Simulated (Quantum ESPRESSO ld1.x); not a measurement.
Results of a calculation; reference values are marked as such.
All-electron atom: Po VII in [Xe] 4f14 5d10.

Level of theory: Dirac Kohn-Sham, BLYP, spin-unpolarised, spherical densities, point nucleus (ld1.x of Quantum ESPRESSO 7.5).

Energy parts (hartree):
| part | energy |
|---|---|
| total | -22240.85 |
| kinetic | 26144.02 |
| electron-nucleus | -56297.87 |
| Hartree | 8319.15 |
| exchange-correlation | -406.15 |

Orbitals (lengths in bohr, moments of r in powers of bohr; <r^-3> diverges for s and p1/2; r(90%) holds 90 % of the orbital's charge):
1s1/2: occ. 2; eigenvalue (hartree) -3424.82; r(90%) 0.0285; <r^4> 3.130e-07; small-component weight 1.03e-01
2s1/2: occ. 2; eigenvalue (hartree) -619.651; r(90%) 0.102; <r^4> 0.00004440; small-component weight 2.40e-02
2p1/2: occ. 2; eigenvalue (hartree) -595.650; r(90%) 0.0887; <r^4> 0.00002604; small-component weight 2.40e-02
2p3/2: occ. 4; eigenvalue (hartree) -505.328; <r^-3> 25480; r(90%) 0.101; <r^4> 0.00004325; small-component weight 2.10e-02
3s1/2: occ. 2; eigenvalue (hartree) -152.308; r(90%) 0.248; <r^4> 0.001597; small-component weight 8.09e-03
3p1/2: occ. 2; eigenvalue (hartree) -141.470; r(90%) 0.239; <r^4> 0.001378; small-component weight 8.04e-03
3p3/2: occ. 4; eigenvalue (hartree) -121.177; <r^-3> 6077; r(90%) 0.263; <r^4> 0.001999; small-component weight 7.15e-03
3d3/2: occ. 4; eigenvalue (hartree) -103.513; <r^-3> 1070; r(90%) 0.237; <r^4> 0.001300; small-component weight 7.04e-03
3d5/2: occ. 6; eigenvalue (hartree) -99.2287; <r^-3> 863.8; r(90%) 0.243; <r^4> 0.001452; small-component weight 6.81e-03
4s1/2: occ. 2; eigenvalue (hartree) -37.3817; r(90%) 0.530; <r^4> 0.03440; small-component weight 2.82e-03
4p1/2: occ. 2; eigenvalue (hartree) -32.6513; r(90%) 0.538; <r^4> 0.03602; small-component weight 2.72e-03
4p3/2: occ. 4; eigenvalue (hartree) -27.6144; <r^-3> 1517; r(90%) 0.587; <r^4> 0.05123; small-component weight 2.38e-03
4d3/2: occ. 4; eigenvalue (hartree) -19.9450; <r^-3> 244.2; r(90%) 0.607; <r^4> 0.05782; small-component weight 2.17e-03
4d5/2: occ. 6; eigenvalue (hartree) -19.0054; <r^-3> 192.4; r(90%) 0.623; <r^4> 0.06409; small-component weight 2.09e-03
4f5/2: occ. 6; eigenvalue (hartree) -9.02950; <r^-3> 43.58; r(90%) 0.672; <r^4> 0.08868; small-component weight 1.73e-03
5s1/2: occ. 2; eigenvalue (hartree) -8.84262; r(90%) 1.15; <r^4> 0.7611; small-component weight 7.94e-04
4f7/2: occ. 8; eigenvalue (hartree) -8.80951; <r^-3> 41.20; r(90%) 0.681; <r^4> 0.09367; small-component weight 1.70e-03
5p1/2: occ. 2; eigenvalue (hartree) -7.17307; r(90%) 1.23; <r^4> 0.9901; small-component weight 7.07e-04
5p3/2: occ. 4; eigenvalue (hartree) -6.16412; <r^-3> 300.8; r(90%) 1.35; <r^4> 1.444; small-component weight 5.99e-04
5d3/2: occ. 4; eigenvalue (hartree) -3.78802; <r^-3> 35.63; r(90%) 1.65; <r^4> 3.144; small-component weight 4.23e-04
5d5/2: occ. 6; eigenvalue (hartree) -3.65360; <r^-3> 27.65; r(90%) 1.69; <r^4> 3.522; small-component weight 4.01e-04

The highest occupied level is 5d5/2 at -99.419 eV. The density falls to 0.001 e/bohr^3 at r = 2.71 bohr. For comparison, the ionisation energy in NIST's Atomic Spectra Database is 108 eV (theoretical). In exact Kohn-Sham theory the highest level is minus the ionisation energy, but local and semilocal functionals leave it too shallow, through self-interaction and a potential that decays too fast; potentials with the right tail come closer. Summed over all electrons, <r^2> = 28.82 bohr^2, which gives a Langevin (diamagnetic) susceptibility term of -22.8 x 10^-6 cm^3/mol.

Run time: the run behind this needed 1.2 s of wall time on one thread (processor not recorded).
